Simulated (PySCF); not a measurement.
Gas-phase reaction: 4 Si(OH)3OCH3 + C4H2 ⇌ 4 CH3Si(OH)3 + HCHO (formaldehyde) + 3 CO

Energies from PySCF, thermal terms from the rigid-rotor harmonic-oscillator model, ideal gas at 1 bar. † marks an energy on the PBE0/def2-TZVP geometry and frequencies; other levels use their own. 6-31G* has spherical d functions here. All species are closed-shell singlets. B3LYP is the form with VWN-RPA correlation. No R ln 2 is added for the mirror-image form of Si(OH)3OCH3, CH3Si(OH)3. Si(OH)3OCH3, CH3Si(OH)3: computed as isolated molecules; such fragments, hydroxides, amides, oligomers or adducts are transient or little studied in the gas. The harmonic model lacks anharmonicity and excited electronic states, which grow with temperature; levels with a mode under 35 cm⁻¹ are left out. Internal rotation in Si(OH)3OCH3, CH3Si(OH)3 is treated as a harmonic vibration of one conformer, which makes the entropy rough.

ΔH° and ΔS° at 298 K: B3LYP/6-31G* 67 kJ, 482 J/K; B3LYP/def2-TZVP† 75 kJ, 462 J/K; BLYP/def2-TZVP† 38 kJ, 462 J/K.

With the heat capacities included, give log10 K (1 bar) at 500, 1000, 1400, 1600, 1800 K from B3LYP/6-31G*, B3LYP/def2-TZVP†, BLYP/def2-TZVP†.


| T (K) | B3LYP/6-31G* | B3LYP/def2-TZVP† | BLYP/def2-TZVP† |
|---|---|---|---|
| 500 | 18.3 | 16.3 | 20.2 |
| 1000 | 21.6 | 20.1 | 22.1 |
| 1400 | 22.3 | 21.0 | 22.4 |
| 1600 | 22.5 | 21.2 | 22.4 |
| 1800 | 22.6 | 21.4 | 22.4 |
